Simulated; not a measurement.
Question: Charge is removed step by step from the 4p down level of the curium ion Cm40+, starting from [Ar] 3d10 4s2 4p(up 3, down 3) 4d10 4f10. All-electron calculation, scalar-relativistic Kohn-Sham, PBEsol, spin-polarised, spherical densities, finite nucleus; open shells are filled with parallel spins first (spin-orbit coupling, left out, can overturn this in heavy ions); Fermi nuclear charge, rms radius 5.8153 fm. Program: a radial shooting solver on a logarithmic mesh with Libxc functionals. At the starting occupation the eigenvalue is -2604.1 eV. Estimate the energy to remove one whole electron from this level, the eigenvalue at the end, and how far E(n) bends from a straight line.

Answer: Delta-SCF 2635.7 eV; final eigenvalue -2673.1 eV; the deviation from the straight line is -8.631 eV at 0.5 electron removed, the largest on the grid computed. Slater's transition state (half an electron removed) gives 2638.5 eV. Integrating minus the eigenvalue over the occupation (Janak's theorem) gives 2638.6 eV. In this scalar-relativistic scheme the density is built from large components alone, so the theorem holds only approximately. The mean slope of the eigenvalue, de/dn, is 69.0 eV per electron.

Time and hardware: 9 timed runs behind this needed 0.27 to 0.28 s of wall time each (median 0.27 s), on one thread (processor not recorded).
